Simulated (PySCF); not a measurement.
Cost against size for one kind of job: PBE0-D3(BJ)/def2-SVP geometry optimisation, gas phase (PySCF 2.14.0); work: geometry optimisation from a GFN2-xTB start. Hardware: an Arm Neoverse V1 with one thread, on a shared host. Times come from a shared host and carry two figures at best.

| species (SMILES) | atoms | electrons | basis functions | SCF cycles | gradient evaluations | wall time |
| --- | --- | --- | --- | --- | --- | --- |
| O=C[SiH2]F | 7 | 40 | 75 | 46 | 7 | ? |
| [O]=[V-2](=[O])(=[O])[OH] | 6 | 58 | 92 | 52 | 6 | ? |
| C=C[Se]CF | 10 | 66 | 113 | 40 | 6 | 33 s |
| C=C(F)[Se]C | 10 | 66 | 113 | 76 | 11 | 55 s |
| [O]=[Ru-2](=[O])([OH])([OH])([OH])[OH] | 11 | 98 | 135 | 64 | 7 | 71 s |
| N#Cc1c(F)ccc2c1C2 | 14 | 68 | 160 | 44 | 6 | ? |
| C=C[SiH2][Si@@H]([GeH3])Br | 15 | 116 | 173 | 36 | 5 | 1.7 min |

Task: Estimate the withheld figures.

Result: `O=C[SiH2]F`: 10 s; `[O]=[V-2](=[O])(=[O])[OH]`: 22 s; `N#Cc1c(F)ccc2c1C2`: 68 s.

Task: With all rows, how does the wall time grow with the number of basis functions N?

Result: A straight line through log(time) against log(N) has slope 2.6 between N = 75 and 173, and the rows scatter about it by a factor of about 1.3 (standard error of the fit). This is a fit to these rows, whose iteration counts differ, not the method's formal scaling.

Task: Which species took longest, and how many times the shortest run?

Result: `C=C[SiH2][Si@@H]([GeH3])Br`, at 1.7 min: about 10 times the shortest (10 s).
